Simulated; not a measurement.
System: C4H10N (charge -1, singlet). It need not be the lowest isomer of its formula. Whether it binds its extra electron was not tested at this geometry. 
Geometry from a B3LYP-D3(BJ)/def2-TZVP optimisation:
```xyz
15

C      2.3246    -0.5384     0.0223
C      0.9470     0.0359     0.3658
N      0.0460    -0.1469    -0.7037
C     -1.1549     0.5692    -0.5244
C     -2.1465     0.0202     0.5445
H      2.2273    -1.6039    -0.2074
H      2.7182    -0.0463    -0.8723
H      3.0411    -0.4186     0.8456
H      1.0886     1.1247     0.6385
H      0.6556    -0.4301     1.3515
H     -0.9911     1.6533    -0.2394
H     -1.7154     0.6004    -1.4759
H     -1.6874     0.0190     1.5374
H     -2.4129    -1.0134     0.2994
H     -3.0671     0.6220     0.5993
```
Charge -1, spin multiplicity 1.

Total electronic energies in hartree. Valence correlation only, unless marked. No spin-orbit coupling. Non-relativistic. CBS(X,Y): correlation extrapolated as X^-3; Hartree-Fock from the larger set. The bracket is a focal-point correction in the basis named.

```
level                                                                 program  energy (Eh)
-------------------------------------------------------------  --------------  -----------
HF/aug-cc-pVDZ                                                        unnamed   -211.68412
HF/aug-cc-pVTZ                                                        unnamed   -211.73470
HF/cc-pwCVTZ                                                          unnamed   -211.72777
RI-HF/cc-pVQZ                                                         unnamed   -211.74407
PBE-D3(BJ)/def2-TZVPD                                         unnamed + dftd3   -212.95459
BLYP-D4/def2-TZVPD                                            unnamed + dftd4   -213.14644
r2SCAN/def2-TZVPD                                                     unnamed   -213.09881
r2SCAN-D4/def2-TZVPD                                          unnamed + dftd4   -213.10177
PBE0/STO-3G                                                           unnamed   -210.14304
PBE0/6-31G*                                                           unnamed   -212.86747
PBE0-D3(BJ)/def2-TZVPD                                        unnamed + dftd3   -212.97753
r2SCANh/def2-TZVPD                                                    unnamed   -213.08876
B2GP-PLYP-D4/def2-TZVPD                                       unnamed + dftd4   -212.98619
B2GP-PLYP/def2-TZVPD                                                  unnamed   -212.98161
RI-MP2/aug-cc-pVQZ                                                    unnamed   -212.76311
RI-MP2/cc-pVTZ                                                        unnamed   -212.67137
RI-MP2/CBS(aug-cc-pVTZ,aug-cc-pVQZ)                                   unnamed    -212.7995
SCS-MP2/aug-cc-pVTZ                                                   unnamed   -212.70257
CCSD/aug-cc-pVTZ                                                      unnamed   -212.74393
CCSD/cc-pVQZ                                                          unnamed   -212.78494
CCSD(T)/aug-cc-pVTZ                                                   unnamed   -212.78883
CCSD(T)/cc-pwCVTZ                                                     unnamed   -212.77169
RI-MP2/CBS(aug-cc-pVTZ,aug-cc-pVQZ)+[CCSD(T)-MP2]/aug-cc-pVTZ         unnamed    -212.8872
```

Totals of different functionals don't rank their quality; only differences between species are comparable.
